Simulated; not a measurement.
The numbers below are computed, except where a source is named.
Dispersion coefficients C6 (hartree bohr^6) between ground-configuration atoms and ions, from the Casimir-Polder integral (3/pi) of alpha_A(iw) alpha_B(iw). Level of theory: non-relativistic Kohn-Sham, LDA (Slater exchange, VWN5 correlation), spin-polarised, spherical densities, point nucleus; open shells are filled with parallel spins first (spin-orbit coupling, left out, can overturn this in heavy ions) (a radial shooting solver on a logarithmic mesh with Libxc functionals). Response by self-consistent Sternheimer equations with the Hartree and adiabatic LDA kernel. For heavy and open-shell atoms this level of theory can miss by tens of per cent.

C6,Pt,Au+,Hg2+,Tl3+,Pb4+,Bi5+,At7+,Rn8+
Pt,518.4,,,,,,,
Au+,196.6,92.22,,,,,,
Hg2+,129.9,64.99,46.89,,,,,
Tl3+,93.84,48.96,35.92,27.86,,,,
Pb4+,71.68,38.51,28.61,22.40,18.15,,,
Bi5+,56.89,31.23,23.43,18.49,15.07,12.58,,
At7+,38.71,21.90,16.66,13.30,10.95,9.209,6.829,
Rn8+,32.82,18.77,14.35,11.51,9.507,8.025,5.982,5.252

Static polarisabilities (bohr^3): Pt ([Xe] 4f14 5d9 6s1) 56.30, Au+ ([Xe] 4f14 5d10) 12.59, Hg2+ ([Xe] 4f14 5d10) 7.283, Tl3+ ([Xe] 4f14 5d10) 4.853, Pb4+ ([Xe] 4f14 5d10) 3.509, Bi5+ ([Xe] 4f14 5d10) 2.676, At7+ ([Xe] 4f14 5d10) 1.724, Rn8+ ([Xe] 4f14 5d10) 1.434. The combination rule 2 Ca Cb / ((alpha_b/alpha_a) Ca + (alpha_a/alpha_b) Cb) gives 22.35 for Tl3+-Pb4+, against 22.40 from the integral.

Cost: 8 timed runs behind this needed 1.4 to 1.7 s of wall time each (median 1.4 s), on one thread (processor not recorded).
